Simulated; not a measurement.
Start from `N[SiH](F)C[SiH3]` and change one atom or group to get `N[Si@H](F)C[Si@@H](N)F`.

PBE0-D4/def2-TZVP geometries, multiplicity 1. Each molecule was computed in one conformer, which needn't be the lowest.

```csv
property,`N[SiH](F)C[SiH3]`
LUMO energy (PBE0/def2-TZVPP) / eV,0.52
HOMO energy (PBE0/def2-TZVPP) / eV,-8.01
size of the dipole moment (ωB97M-V/def2-TZVPP) / D,1.29
HOMO–LUMO gap (PBE/def2-TZVPP) / eV,6.25
size of the dipole moment (B3LYP/def2-TZVPP) / D,1.29
HOMO energy (ωB97M-V/def2-TZVPP) / eV,-10.43
```

Problem. Give the same properties after the change, and the shifts. (Best estimate.)

Solution. Computed: 
```
                                          property  `N[Si@H](F)C[Si@@H](N)F`  shift
                LUMO energy (PBE0/def2-TZVPP) / eV                      0.66   0.14
                HOMO energy (PBE0/def2-TZVPP) / eV                     -7.88   0.13
size of the dipole moment (ωB97M-V/def2-TZVPP) / D                      2.04   0.75
               HOMO–LUMO gap (PBE/def2-TZVPP) / eV                      6.24  -0.01
  size of the dipole moment (B3LYP/def2-TZVPP) / D                      2.06   0.77
             HOMO energy (ωB97M-V/def2-TZVPP) / eV                    -10.29   0.14
```

Dipoles are sizes alone; their direction can turn.

B3LYP here is the variant with VWN-RPA as its local correlation; programs differ in this.

Positive LUMOs are unbound, so they and the gaps depend on the basis.

Wall times of runs on species here (13 to 15 atoms): wB97M-V/def2-TZVPP single point (2 runs), 13 to 23 s each on 2 to 4 threads, plus one NVIDIA H100 GPU for one of the runs; PBE0-D4/def2-TZVP relaxation (2 runs), 43 s to 2.7 min each on 2 to 4 threads, plus one NVIDIA H100 GPU for one of the runs. They ran on AMD EPYC 7R13 or Arm Neoverse V2. The hosts and some GPUs were shared, so the times are rough. The program was a development build.
